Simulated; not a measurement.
The numbers below are computed, except where a source is named.
All-electron atom: Mt in [Rn] 5f14 6d7 7s2 (a chosen configuration; the ground configuration is not known).

Level of theory: scalar-relativistic Kohn-Sham, BLYP, spin-polarised, spherical densities, point nucleus; open shells are filled with parallel spins first (spin-orbit coupling, left out, can overturn this in heavy ions) (a radial shooting solver on a logarithmic mesh with Libxc functionals).

Energy parts (hartree):
total: -43704.0022
kinetic: 57373.0596
electron-nucleus: -116106.8066
Hartree: 15680.6497
exchange-correlation: -650.9049

Orbitals (lengths in bohr, moments of r in powers of bohr; r(90%) holds 90 % of the orbital's charge):
orbital  occ.  eigenvalue (hartree)       <r^4>   <1/r>      <r^2>  r(90%)
1s down     1             -6602.130   7.249e-08   178.3  0.0001529  0.0195
1s up       1             -6602.130   7.249e-08   178.3  0.0001529  0.0195
2s up       1             -1326.261   9.006e-06   41.93   0.002235  0.0681
2s down     1             -1326.258   9.006e-06   41.93   0.002235  0.0681
2p up       3             -1008.796  0.00001057   30.22   0.002286  0.0709
2p down     3             -1008.793  0.00001057   30.22   0.002286  0.0709
3s up       1             -352.3265   0.0003205   14.97    0.01452   0.166
3s down     1             -352.3254   0.0003205   14.97    0.01452   0.166
3p up       3             -267.4552   0.0004642   11.81    0.01721   0.182
3p down     3             -267.4541   0.0004642   11.81    0.01721   0.182
3d up       5             -214.2783   0.0003716   10.68    0.01464   0.173
3d down     5             -214.2762   0.0003716   10.68    0.01464   0.173
4s up       1             -98.85059    0.006035   6.536    0.06509   0.343
4s down     1             -98.84799    0.006035   6.536    0.06509   0.343
4p up       3             -71.43177    0.009650   5.345    0.08174   0.386
4p down     3             -71.42949    0.009649   5.345    0.08174   0.386
4d up       5             -51.18321     0.01175   4.792    0.08816   0.408
4d down     5             -51.18049     0.01175   4.792    0.08816   0.408
4f up       7             -31.94678     0.01093   4.439    0.08042   0.402
4f down     7             -31.94417     0.01092   4.439    0.08042   0.402
5s up       1             -24.76421     0.08968   3.076     0.2542   0.671
5s down     1             -24.75800     0.08969   3.076     0.2543   0.671
5p up       3             -15.74150      0.1634   2.522     0.3405   0.780
5p down     3             -15.73602      0.1633   2.522     0.3405   0.780
5d up       5              -8.47883      0.2890   2.145     0.4429   0.902
5d down     5              -8.47345      0.2884   2.145     0.4426   0.902
6s up       1              -4.15974       1.730   1.364      1.107    1.41
6s down     1              -4.13608       1.708   1.369      1.100    1.40
6p up       3              -1.86937       4.709   1.036      1.787    1.81
5f up       7              -1.82524      0.8786   1.677     0.7081    1.18
6p down     3              -1.82491       4.647   1.042      1.774    1.80
5f down     7              -1.81382      0.8602   1.681     0.7025    1.18
7s up       1              -0.31294       102.2  0.4783      8.014    3.91
7s down     1              -0.27549       119.2  0.4632      8.566    4.07
6d up       5              -0.23178       40.68  0.6584      4.609    3.06
6d down     2              -0.17990       50.18  0.6468      4.953    3.20

The highest occupied level is 6d down at -4.895 eV. Summed over all electrons, <r^2> = 82.20 bohr^2, which gives a Langevin (diamagnetic) susceptibility term of -65.1 x 10^-6 cm^3/mol. The density falls to 0.001 e/bohr^3 at r = 4.55 bohr.

The run behind this took 0.55 s of wall time on one thread (processor not recorded).
